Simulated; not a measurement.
Reactions of C₂H₉InOSi, SMILES `C[CH2][InH][O][SiH3]`.

Isolated molecules relaxed with PBE0-D4/def2-TZVP; ΔE leaves out vibrations. CCSD(T)/CBS adds triple-zeta CCSD(T) − MP2 to the extrapolated MP2 energy (def2 sets, frozen cores). This one scheme is used for every species. Functionals use def2-TZVPP. Triplets are unrestricted, without spin–orbit coupling. def2 core potentials past Kr. For Ga, Hf, In, Se outer-core shells are correlated without core-valence functions, which leaves a few kJ/mol of doubt a bond. Scalar relativity is left out up to krypton. One conformer a species, not always the lowest.

```json
{"reaction": "`C[CH2][InH][O][SiH3]` + CH₄ → `[CH3][InH][O][SiH3]` + ethane", "HF/CBS(def2) (kJ/mol)": "-14", "B97M-V (kJ/mol)": "-4", "MP2/CBS(def2) (kJ/mol)": "-1", "ωB97M-V (kJ/mol)": "-5"}
{"reaction": "`C[CH2][InH][O][SiH3]` + H₂Se → `[SiH3][O][InH][SeH]` + ethane", "HF/CBS(def2) (kJ/mol)": "-158", "B97M-V (kJ/mol)": "-141", "MP2/CBS(def2) (kJ/mol)": "-141", "ωB97M-V (kJ/mol)": "-138"}
{"reaction": "`C[CH2][InH][O][SiH3]` + `[NH2][AlH2]` → `[AlH2][NH][SiH3]` + `C[CH2][InH][OH]`", "HF/CBS(def2) (kJ/mol)": "71", "B97M-V (kJ/mol)": "66", "MP2/CBS(def2) (kJ/mol)": "62", "ωB97M-V (kJ/mol)": "60"}
{"reaction": "`C[CH2][InH][O][SiH3]` + `[OH][Ga]([OH])[F]` → `C[CH2][InH][OH]` + `[OH][Ga]([F])[O][SiH3]`", "HF/CBS(def2) (kJ/mol)": "10", "B97M-V (kJ/mol)": "18", "MP2/CBS(def2) (kJ/mol)": "16", "ωB97M-V (kJ/mol)": "15"}
{"reaction": "`C[CH2][InH][O][SiH3]` + `NBO` → `OBN[SiH3]` + `C[CH2][InH][OH]`", "HF/CBS(def2) (kJ/mol)": "78", "B97M-V (kJ/mol)": "72", "MP2/CBS(def2) (kJ/mol)": "68", "ωB97M-V (kJ/mol)": "67"}
{"reaction": "`C[CH2][InH][O][SiH3]` + `C[N](C)[Hf]([OH])([Cl])[N](C)C` → `CC[O][Hf]([Cl])([N](C)C)[N](C)C` + `[SiH3][O][InH2]`", "HF/CBS(def2) (kJ/mol)": "28", "B97M-V (kJ/mol)": "33", "MP2/CBS(def2) (kJ/mol)": "64", "ωB97M-V (kJ/mol)": "45"}
{"reaction": "`C[CH2][InH][O][SiH3]` → `[CH2]` (triplet) + `[CH3][InH][O][SiH3]`", "HF/CBS(def2) (kJ/mol)": "272", "B97M-V (kJ/mol)": "422", "MP2/CBS(def2) (kJ/mol)": "437", "ωB97M-V (kJ/mol)": "424"}
{"reaction": "`C[CH2][InH][O][SiH3]` → `[SiH3][O][InH2]` + ethylene", "HF/CBS(def2) (kJ/mol)": "83", "B97M-V (kJ/mol)": "116", "MP2/CBS(def2) (kJ/mol)": "144", "ωB97M-V (kJ/mol)": "124"}
{"reaction": "`C[CH2][InH][O][SiH3]` + H₂O → `C[CH2][InH][OH]` + silanol", "HF/CBS(def2) (kJ/mol)": "29", "B97M-V (kJ/mol)": "29", "MP2/CBS(def2) (kJ/mol)": "32", "ωB97M-V (kJ/mol)": "27"}
{"reaction": "`C[CH2][InH][O][SiH3]` + NH₃ → `C[CH2][InH][NH2]` + silanol", "HF/CBS(def2) (kJ/mol)": "54", "B97M-V (kJ/mol)": "59", "MP2/CBS(def2) (kJ/mol)": "50", "ωB97M-V (kJ/mol)": "48"}
```

Q: Give the CCSD(T)/CBS values in the same order. (Estimate.)

A: the program gave: -2, -139, 61, 15, 67, 54, 424, 128, 32, 51 kJ/mol.

Largest T1 diagnostic: 0.015, for `[SiH3][O][InH2]`.

Wall times of runs on species here (3 to 28 atoms): PBE0-D4/def2-TZVPP single point (22 runs), 0.2 to 6.5 s each on 2 to 11 threads, plus one NVIDIA H100 GPU for 3 of the runs; wB97M-V/def2-TZVPP single point (22 runs), 0.55 to 19 s each on 2 to 11 threads, plus one NVIDIA H100 GPU for 3 of the runs; PBE0-D4/def2-TZVP relaxation (22 runs), 0.8 s to 2.6 min each on 2 to 11 threads, plus one NVIDIA H100 GPU for 4 of the runs; PBE0-D4/def2-TZVP vibrational analysis (20 runs), 0.8 s to 2.5 min each on 2 to 4 threads, plus one NVIDIA H100 GPU for 2 of the runs. They ran on various AMD EPYC, Arm Neoverse and Intel Xeon processors (where recorded). Some hosts and some GPUs were shared, and the program was a development build.
